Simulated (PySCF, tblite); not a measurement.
Isomers of C4H4FOP, one GFN2-xTB conformer each. Single-point energies are computed at PBE0/pcSseg-1 (PySCF, gas phase, no added dispersion term), electronic only.

```
     SMILES  GFN2-xTB relative energy (kJ/mol)
  Cc1pcoc1F                                7.8
Cc1coc(F)p1                                9.6
Cc1cpc(F)o1                                1.1
Cc1oc(F)cp1                                0.0
  Cc1ocpc1F                                8.0
```

Problem. What does PBE0/pcSseg-1 give for the same structures?

Solution. 
```json
{"SMILES": "Cc1oc(F)cp1", "PBE0/pcSseg-1 E (Eh)": "-670.68974", "PBE0/pcSseg-1 (kJ/mol)": "0.0", "GFN2-xTB (kJ/mol)": "0.0", "point group": "Cs"}
{"SMILES": "Cc1cpc(F)o1", "PBE0/pcSseg-1 E (Eh)": "-670.68852", "PBE0/pcSseg-1 (kJ/mol)": "3.2", "GFN2-xTB (kJ/mol)": "1.1", "point group": "Cs"}
{"SMILES": "Cc1pcoc1F", "PBE0/pcSseg-1 E (Eh)": "-670.68512", "PBE0/pcSseg-1 (kJ/mol)": "12.1", "GFN2-xTB (kJ/mol)": "7.8", "point group": "Cs"}
{"SMILES": "Cc1coc(F)p1", "PBE0/pcSseg-1 E (Eh)": "-670.68421", "PBE0/pcSseg-1 (kJ/mol)": "14.5", "GFN2-xTB (kJ/mol)": "9.6", "point group": "Cs"}
{"SMILES": "Cc1ocpc1F", "PBE0/pcSseg-1 E (Eh)": "-670.68061", "PBE0/pcSseg-1 (kJ/mol)": "24.0", "GFN2-xTB (kJ/mol)": "8.0", "point group": "Cs"}
```

Both levels put the same isomer lowest; measured from each level's own lowest isomer, the values differ by up to 16.0 kJ/mol (Cc1ocpc1F: 8.0 against 24.0). Neighbours about 10 kJ/mol apart or less (Cc1oc(F)cp1 and Cc1cpc(F)o1; Cc1cpc(F)o1 and Cc1pcoc1F; Cc1pcoc1F and Cc1coc(F)p1; Cc1coc(F)p1 and Cc1ocpc1F) can change places with a better method, another conformer or zero-point energy.

Problem. Which frontier levels, dipoles and rotational constants go with these structures?

Solution. 
```csv
SMILES,"HOMO (eV, PBE0/pcSseg-1)",LUMO (eV),dipole (D),"A, B, C (MHz)"
Cc1oc(F)cp1,-6.67,-0.97,1.09,"3900, 1971, 1320"
Cc1cpc(F)o1,-6.62,-0.74,2.77,"3857, 1993, 1325"
Cc1pcoc1F,-6.91,-1.10,0.47,"3251, 2423, 1400"
Cc1coc(F)p1,-6.81,-0.80,2.48,"4963, 1788, 1325"
Cc1ocpc1F,-6.90,-1.06,1.96,"3290, 2401, 1400"
```

Problem. What happens when harmonic zero-point energies from GFN2-xTB frequencies are added?

Solution. 
```json
{"SMILES": "Cc1oc(F)cp1", "ZPE (kJ/mol)": "189.5", "electronic (kJ/mol)": "0.0", "with ZPE (kJ/mol)": "0.0"}
{"SMILES": "Cc1cpc(F)o1", "ZPE (kJ/mol)": "189.8", "electronic (kJ/mol)": "3.2", "with ZPE (kJ/mol)": "3.5"}
{"SMILES": "Cc1pcoc1F", "ZPE (kJ/mol)": "189.6", "electronic (kJ/mol)": "12.1", "with ZPE (kJ/mol)": "12.3"}
{"SMILES": "Cc1coc(F)p1", "ZPE (kJ/mol)": "190.0", "electronic (kJ/mol)": "14.5", "with ZPE (kJ/mol)": "15.0"}
{"SMILES": "Cc1ocpc1F", "ZPE (kJ/mol)": "189.5", "electronic (kJ/mol)": "24.0", "with ZPE (kJ/mol)": "23.9"}
```

The zero-point energies span 0.5 kJ/mol. The order is unchanged.

Wall time of the runs with 11 atoms in the input, where recorded: PBE0/pcSseg-1 NMR shielding in PySCF (5 runs), 12 to 44 s each. They ran on one thread of Arm Neoverse V1 or Arm Neoverse V2 (where recorded). Each time covers all that its run computed. Some hosts were shared, so the times are rough.
